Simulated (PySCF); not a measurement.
A PySCF script (with the pyscf-properties extension) for the NMR shieldings of SMILES O=C1C[S][Ge@@H]([C](=O)O)[CH2]1, C4H6GeO3S, on a GFN2-xTB geometry:

```python
import basis_set_exchange as bse
import numpy as np
from pyscf import gto, dft
from pyscf.prop import nmr

atoms = """
O    -3.081483   -0.134115   -0.379221
C    -1.964601    0.043246    0.026747
C    -1.544065    1.341982    0.684683
S    -0.042606    2.043161   -0.102694
Ge    0.616460    0.094435   -0.966943
C     2.458668   -0.476092   -0.376026
O     3.406828   -0.612130   -1.087979
O     2.450506   -0.676648    0.933252
C    -0.851628   -0.951051   -0.100825
H    -2.333385    2.085492    0.589310
H    -1.326493    1.175406    1.740321
H     0.564512    0.085870   -2.489188
H     3.326782   -0.931337    1.275066
H    -1.175796   -1.826301   -0.658764
H    -0.508114   -1.253929    0.890349
"""
names = dict.fromkeys(["O", "C", "S", "Ge", "H"], "pcSseg-1")
basis = {el: gto.basis.parse(bse.get_basis(n, elements=[el], fmt="nwchem")) for el, n in names.items()}
mol = gto.M(atom=atoms, basis=basis, charge=0, verbose=0)
mf = dft.RKS(mol, xc="PBE0")
mf.grids.level = 2
mf.grids.alignment = dft.numint.BLKSIZE   # the property module wants whole blocks of grid points
mf.conv_tol = 1e-9
mf.kernel()

calc = nmr.RKS(mf)   # GIAO
C = mf.mo_coeff
Co = C[:, mf.mo_occ > 0]
resp = mf.gen_response(singlet=True, hermi=2)
def vind(x):   # induced exchange potential for any number of trial vectors
    d = np.einsum("pi,xij,qj->xpq", C, 2 * x.reshape(-1, C.shape[1], Co.shape[1]), Co, optimize=True)
    return np.einsum("xpq,pi,qj->xij", resp(d - d.transpose(0, 2, 1)), C, Co, optimize=True).ravel()
mo1, _ = nmr.rhf.solve_mo1(calc, with_cphf=vind)
sigma = calc.kernel(mo1)
for i, s in enumerate(sigma):   # ppm
    w = np.linalg.eigvalsh((s + s.T) / 2)
    print("%2d %-2s iso %8.1f  s11 %8.1f  s22 %8.1f  s33 %8.1f" % (i, mol.atom_pure_symbol(i), w.mean(), *w))
```

**Question.** What are the results?

**Answer.** 
```
 0 O  iso   -350.9  s11   -961.5  s22   -404.7  s33    313.5
 1 C  iso    -19.5  s11   -106.7  s22    -33.7  s33     81.8
 2 C  iso    147.7  s11    128.9  s22    142.5  s33    171.8
 3 S  iso    657.7  s11    521.4  s22    623.2  s33    828.4
 4 Ge iso   1408.8  s11   1330.3  s22   1386.8  s33   1509.2
 5 C  iso      8.2  s11    -94.4  s22     46.5  s33     72.4
 6 O  iso   -162.1  s11   -474.2  s22   -236.4  s33    224.2
 7 O  iso    115.1  s11    -48.0  s22    154.0  s33    239.2
 8 C  iso    156.6  s11    136.7  s22    148.2  s33    185.0
 9 H  iso     28.8  s11     23.5  s22     26.5  s33     36.3
10 H  iso     28.1  s11     23.7  s22     25.8  s33     34.8
11 H  iso     26.3  s11     19.2  s22     21.2  s33     38.4
12 H  iso     25.1  s11     18.2  s22     22.4  s33     34.6
13 H  iso     29.5  s11     25.7  s22     27.0  s33     35.9
14 H  iso     29.1  s11     25.7  s22     26.9  s33     34.6
```

These numbers come from an equivalent density-fitted implementation of the same equations, which agrees with the script to about 0.01 ppm for H and up to a few tenths of a ppm for heavy atoms, so last digits may differ.

Relativistic effects, spin–orbit coupling among them, are left out; they matter for Ge and for the light atoms bonded to it.

Size and cost of the density-fitted run: 214 basis functions, 78 s wall time on 1 thread of an Arm Neoverse N1, shared host; peak memory 0.97 GiB.
